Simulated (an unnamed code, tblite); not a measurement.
Cost and result up the ladder for GeCl(NHMe)3 (C3H12ClGeN3) (20 atoms). Total charge 0; singlet. Geometry: PBE0-D4/def2-SVP.

```csv
atom,x (Å),y (Å),z (Å)
Ge1,0.006,0.034,-0.018
Cl2,-0.732,-1.813,0.923
N3,0.177,1.304,1.257
C4,-0.666,1.365,2.430
H5,1.144,1.562,1.428
H6,-0.655,2.379,2.864
H7,-1.711,1.149,2.155
H8,-0.392,0.649,3.227
N9,-1.186,0.562,-1.271
C10,-1.975,-0.370,-2.044
H11,-1.683,1.407,-1.008
H12,-2.359,0.113,-2.958
H13,-1.348,-1.214,-2.371
H14,-2.835,-0.803,-1.499
N15,1.609,-0.293,-0.788
C16,2.554,-1.249,-0.255
H17,1.570,-0.272,-1.802
H18,3.566,-1.054,-0.647
H19,2.613,-1.150,0.840
H20,2.303,-2.306,-0.466
```

The unnamed code on 2 threads of AMD EPYC 7R13 on a shared host and a share (18 GiB) of an NVIDIA H100 80GB HBM3; xTB runs through tblite. Times are rough, summed over both states, and most runs start from the orbitals of an earlier one. PBE0-D4/def2-TZVP serves as the yardstick here, not as an exact answer. The other state is a triplet.

The xTB rows come from tblite. HOMO above LUMO, or a gap near zero within one spin, warns that the state may not be the lowest or that an electron is smeared out.

xTB has no spin-polarisation term.

```csv
level,functions,vertical triplet (eV),difference from PBE0-D4/def2-TZVP (eV),remarks
PBE-D4/def2-TZVP,343,4.91,-0.78,gap within one spin near zero (triplet)
r2SCAN-D4/def2-TZVP,343,5.34,-0.34,gap within one spin near zero (triplet)
GFN1-xTB,66,5.96,0.27,–
GFN2-xTB,54,5.50,-0.19,–
PBE0-D4/def2-TZVP (with forces),343,5.69,0.00,–
```

Task: Estimate how long each takes.

Result: PBE-D4/def2-TZVP 16 s; r2SCAN-D4/def2-TZVP 19 s; PBE0-D4/def2-TZVP (with forces) 22 s. On shared hardware such times vary by a factor of up to 3.
